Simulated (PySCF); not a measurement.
The calculation used PBE0/pcSseg-1 in PySCF (dipole) on a GFN2-xTB geometry, gas phase. One conformer each; commonest isotopes, rigid rotors.

Species:
1. `[CH3:1][CH2:2][c:3]1[cH:4][c:5]([CH3:6])[cH:7][cH:8][c:9]1[CH:10]=[O:11]` with C1–C2–C3–C4 96°, C8–C9–C10–O11 -176°
2. `[CH3:1][C:2](=[O:3])[SiH2:4][Si@H:5]([SiH3:6])[S:7][SiH3:8]` with C1–C2–Si4–Si5 -162°, C2–Si4–Si5–Si6 -37°, Si4–Si5–S7–Si8 74°
3. `[CH:1]#[C:2][C@@H:3]1[C:4](=[O:5])[CH2:6][CH2:7][CH2:8][C@H:9]1[CH:10]=[CH2:11]` with C8–C9–C10–C11 117°, C2–C3–C4–O5 108°, C3–C4–C6–C7 -52°, C4–C6–C7–C8 56°, C6–C7–C8–C9 -60°

Rotational constants (MHz) and dipole components (D):

| set | A | B | C | μa | μb | μc |
| --- | --- | --- | --- | --- | --- | --- |
| P | 1916 | 827.1 | 610.4 | 3.59 | 0.18 | 0.27 |
| Q | 1274 | 487.4 | 415.9 | 2.12 | 1.82 | 1.16 |
| R | 1390 | 1031 | 967.5 | 0.23 | 2.84 | 1.39 |

Q: Match each set to its species.

A: P = 1, Q = 2, R = 3.

- 1 (set P): mass 148.1 u, 11 heavy atoms, longest extent 7.6 Å, C1, asymmetric top, Ia, Ib, Ic = 263.8, 611.0, 828.0 u·Å².
- 2 (set Q): mass 196.0 u, 8 heavy atoms, longest extent 9.2 Å, C1, asymmetric top, Ia, Ib, Ic = 396.6, 1036.8, 1215.2 u·Å².
- 3 (set R): mass 148.1 u, 11 heavy atoms, longest extent 7.7 Å, C1, asymmetric top, Ia, Ib, Ic = 363.5, 490.0, 522.4 u·Å².

Point groups hold within 0.08 Å; constants that symmetry makes equal can differ a little in the computed geometry, and forbidden dipole components can keep a residue. No structure here is proved a minimum.

Timing: 3 timed runs behind this (PBE0/pcSseg-1 NMR shielding; inputs of 20 to 23 atoms) took 45 s to 1.9 min of wall time each, on one thread of Arm Neoverse N1 (where recorded). Some hosts were shared with other jobs, which can slow a run.
